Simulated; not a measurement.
The numbers below are computed, except where a source is named.
All-electron atom: neutral darmstadtium in [Rn] 5f14 6d9 7s1 (a chosen configuration; the ground configuration is not known). Code: a radial shooting solver on a logarithmic mesh with Libxc functionals. Model: Dirac Kohn-Sham, PBE, spin-unpolarised, spherical densities, finite nucleus; open shells fill j = l - 1/2 first; Fermi nuclear charge, rms radius 6.05 fm (estimated from 0.836 A^(1/3) + 0.57 fm).

Normalised radial functions P(r) = r R(r) (large component), r in bohr:

```
   r/bohr * 5f5/2, o 6d3/2, + 6d5/2 (the largest magnitude, 1.29, reaches the edge; | marks zero, & curves that meet)
  0.00218                             &
 0.002979                             &
 0.004102                             &
 0.005604                             &
 0.007656                             &
  0.01046                             &
  0.01429                             &
  0.01952                             *&
  0.02667                             *+o
  0.03644                             |*+o
  0.04978                             | *+o
    0.068                             |   &
   0.0929                             |  &    *
   0.1269                            o+            *
   0.1748                        o+   |              *
   0.2388                        &    |          *
   0.3262                          *  |+o
   0.4457          *                  |      +o
   0.6088  *                          |    o+
   0.8318      *                 o +  |
    1.136              o*+            |
    1.552            o+         *     |
    2.121               +o          * |
    2.897                    +o       *
    3.958                        +o   *
    5.407                           +o*
    7.387                            +&
```

5f5/2: eigenvalue -57.734 eV, 1 radial node at r = 0.308 bohr, <r> = 0.745 bohr, 90 % of the charge inside 1.13 bohr. 6d3/2: eigenvalue -7.208 eV, 3 radial nodes at r = 0.118, 0.304, 0.720 bohr, <r> = 1.84 bohr, 90 % of the charge inside 2.84 bohr. 6d5/2: eigenvalue -4.812 eV, 3 radial nodes at r = 0.124, 0.317, 0.753 bohr, <r> = 2.04 bohr, 90 % of the charge inside 3.20 bohr.

Cost: the run behind this took 0.23 s of wall time on one thread (processor not recorded).
